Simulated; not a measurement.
Family: H-ended zinc-blende AlN [110] rods of face-fused cages. All species are isolated molecules in the gas phase. Each species was relaxed from one start; no search for lower structures was made at this level. All members: neutral, multiplicity 1. Level: PBE-D3(BJ)/def2-SVP.  The ionisation energy is E(N − 1 electrons) − E(N electrons) at the parent's geometry.

```csv
species,n (atoms other than H),1/n,vertical ionisation energy (Delta-SCF) (eV)
Al23N23H52 rod of 10 cages,46,0.0217,6.04
Al19N19H44 rod of 8 cages,38,0.0263,withheld
Al15N15H36 rod of 6 cages,30,0.0333,6.67
Al11N11H28 rod of 4 cages,22,0.0455,7.22
Al7N7H20 rod of 2 cages,14,0.0714,7.64
```

Q: Fit vertical ionisation energy (Delta-SCF) = a + b·x to the 4 complete rows by least squares, with x = 1/n. Give a, b and the rms residual, and predict the withheld value.

A: Means of the 4 rows: x̄ = 0.042975, ȳ = 6.8925 eV. Σ(x − x̄)² = 0.0013606 and Σ(x − x̄)(y − ȳ) = 0.042364, so b = 31.136 and a = ȳ − b·x̄ = 5.554 eV. The rms residual is 0.175 eV. At x = 0.0263 the line gives 6.37 eV. The run for Al19N19H44 rod of 8 cages gave 6.33 eV, so the line is off by 0.04 eV, within twice the rms residual.

Codes: unnamed code.
